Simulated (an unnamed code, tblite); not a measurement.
Forces on cis-Cu(acnac)2 (C₁₀H₁₆CuN₂O₂) at its PBE-D4/def2-SVP geometry. The state is a doublet with charge 0.

The xTB rows come from tblite. Single mean-field runs in def2-TZVP are fitted with def2-universal-jkfit. No other spin state of charge 0 was run.

GFN2-xTB (tblite), largest force 1.12 eV/Å:

```xyz
31
positions Å, forces eV/Å
Cu   -0.007    0.005    0.006   -0.081    0.120    0.022
O    -1.801    0.668   -0.476   -0.711   -0.542   -0.587
C    -2.695    0.065   -1.164    0.641   -0.154    0.221
C    -3.980    0.846   -1.364   -0.393    0.254   -0.053
C    -2.574   -1.223   -1.725    0.209    0.062    0.126
C    -1.425   -2.042   -1.599   -0.002    0.508    0.236
C    -1.434   -3.408   -2.257    0.043   -0.334   -0.139
N    -0.337   -1.673   -0.935   -0.545   -0.766   -0.603
H    -4.726    0.298   -1.969    0.476    0.271    0.347
H    -4.418    1.089   -0.374    0.273   -0.191   -0.558
H    -3.749    1.814   -1.853   -0.097   -0.588    0.255
H    -3.425   -1.620   -2.295    0.513    0.234    0.341
H    -2.391   -3.618   -2.770    0.520    0.183    0.312
H    -1.263   -4.203   -1.501   -0.102    0.492   -0.380
H    -0.616   -3.483   -3.004   -0.450    0.106    0.429
H     0.398   -2.390   -0.945   -0.345    0.399    0.033
O     0.156    1.732    0.944    0.867    0.320    0.538
C     1.167    2.174    1.593   -0.143   -0.579   -0.356
C     0.980    3.549    2.205   -0.074    0.425    0.189
C     2.392    1.498    1.771   -0.160   -0.141   -0.134
C     2.675    0.213    1.248   -0.503    0.229   -0.093
C     4.035   -0.398    1.525    0.312   -0.184    0.040
N     1.807   -0.489    0.529    1.012    0.092    0.466
H     1.879    3.907    2.739   -0.494   -0.262   -0.328
H     0.712    4.272    1.408    0.190   -0.446    0.431
H     0.122    3.523    2.908    0.514   -0.037   -0.395
H     3.177    1.998    2.352   -0.470   -0.305   -0.347
H     4.690    0.285    2.096   -0.424   -0.340   -0.325
H     4.546   -0.655    0.574   -0.333    0.175    0.504
H     3.925   -1.338    2.104   -0.003    0.544   -0.320
H     2.180   -1.398    0.231   -0.238    0.453    0.131
```

PBE-D4/def2-TZVP (unnamed code), largest force 0.32 eV/Å:

```
Cu 0.031 -0.046 -0.009
O 0.011 -0.022 -0.006
C -0.059 -0.263 -0.150
C -0.130 0.161 0.018
C 0.032 0.012 0.021
C -0.079 0.118 0.018
C 0.040 -0.194 -0.074
N -0.043 -0.097 -0.065
H 0.217 0.120 0.156
H 0.110 -0.083 -0.253
H -0.056 -0.260 0.108
H 0.242 0.119 0.165
H 0.240 0.079 0.142
H -0.054 0.215 -0.185
H -0.215 0.036 0.190
H -0.172 0.138 -0.012
O 0.016 -0.019 -0.001
C 0.288 -0.071 0.085
C -0.101 0.175 0.049
C -0.028 -0.021 -0.021
C -0.079 0.117 0.024
C 0.173 -0.120 0.017
N 0.116 -0.009 0.043
H -0.222 -0.121 -0.148
H 0.089 -0.188 0.198
H 0.232 -0.006 -0.170
H -0.230 -0.140 -0.167
H -0.190 -0.159 -0.149
H -0.139 0.080 0.239
H 0.015 0.251 -0.141
H -0.057 0.200 0.075
```

r2SCAN-D4/def2-TZVP (unnamed code), largest force 0.56 eV/Å:

```
Cu -0.083 0.122 0.023
O -0.108 -0.376 -0.229
C 0.170 -0.165 0.001
C -0.206 0.196 0.000
C 0.024 0.016 0.019
C 0.022 0.216 0.109
C 0.014 -0.291 -0.131
N -0.063 -0.224 -0.136
H 0.381 0.233 0.286
H 0.222 -0.138 -0.452
H -0.084 -0.466 0.218
H 0.431 0.206 0.291
H 0.447 0.133 0.256
H -0.079 0.395 -0.330
H -0.374 0.067 0.356
H -0.415 0.324 -0.032
O 0.423 -0.084 0.138
C 0.085 -0.209 -0.071
C -0.101 0.252 0.087
C -0.028 -0.013 -0.016
C -0.223 0.079 -0.054
C 0.282 -0.142 0.048
N 0.252 -0.051 0.081
H -0.413 -0.204 -0.264
H 0.140 -0.357 0.354
H 0.406 -0.018 -0.328
H -0.403 -0.251 -0.295
H -0.340 -0.303 -0.274
H -0.265 0.132 0.428
H 0.017 0.445 -0.270
H -0.130 0.477 0.183
```

Wall times with 31 atoms in the input: PBE-D4/def2-TZVP single point in the unnamed code, 8 s on one NVIDIA H100 GPU, with 2 threads; r2SCAN-D4/def2-TZVP single point in the unnamed code, 10 s on one NVIDIA H100 GPU, with 2 threads. They ran on 2 threads of AMD EPYC 7R13, plus one NVIDIA H100 GPU. Each time covers all that its run computed. The hosts and some GPUs were shared, and the unnamed code was a development build.
